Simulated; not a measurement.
Cs+, configuration [Xe].

All-electron calculation, scalar-relativistic Kohn-Sham, r2SCAN, spin-polarised, spherical densities, finite nucleus; meta-GGA in the generalised Kohn-Sham scheme; Fermi nuclear charge, rms radius 4.8041 fm. Program: a radial shooting solver on a logarithmic mesh with Libxc functionals.

Energy parts (eV):
total: -211909.05
kinetic: 223266.14
electron-nucleus: -512486.04
Hartree: 82549.04
exchange-correlation: -5238.20

Orbitals (lengths in bohr, moments of r in powers of bohr; r(90%) holds 90 % of the orbital's charge):
orbital,occ.,eigenvalue (eV),r(90%),<r>,<r^4>,<r^2>
1s,2,-35864.21,0.0470,0.02611,2.250e-06,0.0009255
2s,2,-5648.027,0.173,0.1121,0.0003780,0.01483
2p,6,-5063.929,0.160,0.09822,0.0002749,0.01178
3s,2,-1185.308,0.438,0.2984,0.01574,0.1018
3p,6,-996.1727,0.444,0.2966,0.01653,0.1020
3d,10,-718.9213,0.428,0.2735,0.01419,0.08838
4s,2,-230.5162,0.999,0.6954,0.4347,0.5454
4p,6,-169.7128,1.08,0.7397,0.5841,0.6222
4d,10,-80.9051,1.27,0.8369,1.115,0.8158
5s,2,-32.7314,2.54,1.751,17.94,3.456
5p,6,-19.0967,3.04,2.066,36.75,4.850

The highest occupied level is 5p at -19.097 eV. Summed over all electrons, <r^2> = 50.80 bohr^2, which gives a Langevin (diamagnetic) susceptibility term of -40.2 x 10^-6 cm^3/mol. For comparison, the ionisation energy in NIST's Atomic Spectra Database is 23.157 eV (measured). In exact Kohn-Sham theory the highest level is minus the ionisation energy, but local and semilocal functionals leave it too shallow, through self-interaction and a potential that decays too fast; potentials with the right tail come closer. The density falls to 0.001 e/bohr^3 at r = 4.02 bohr. The electron density at the nucleus is 3.063e+05 e/bohr^3 (large components only).

Run time: the calculation behind this took 0.2 s of wall time on one thread (processor not recorded).
